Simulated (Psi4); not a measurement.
Psi4 was given this input:
```
memory 2 GB

molecule mol {
0 1
B    -0.553182   -0.561379   -0.853216
H    -0.354585   -1.718064   -0.734122
H    -1.652578   -0.140758   -0.930367
F     0.368472    0.106054   -1.584724
S     0.004068    0.147206    1.156250
H     1.303002   -0.059819    0.938338
H     0.088730    1.415750    0.754751
}

set {
  basis cc-pvdz
  reference rhf
  freeze_core true
}

energy('ccsd(t)')
print_variables()
```

### Question
Give the total energy at the level CCSD(T)/cc-pVDZ (Psi4 1.11).

### Answer
-524.4900 Eh

### Question
What is the computed nuclear repulsion energy (CCSD(T)/cc-pVDZ)?

### Answer
99.0906 Eh

### Question
Estimate the MP2 correlation energy that CCSD(T)/cc-pVDZ returns for this input.

### Answer
-0.4319 Eh

### Question
Give the number of basis functions at the level CCSD(T)/cc-pVDZ.

### Answer
66

### Question
What coupled-cluster correlation energy (without the perturbative part) does CCSD(T)/cc-pVDZ give?

### Answer
-0.4699 Eh

### Question
Roughly what does it cost on one core?

### Answer
very roughly 23 core-seconds.
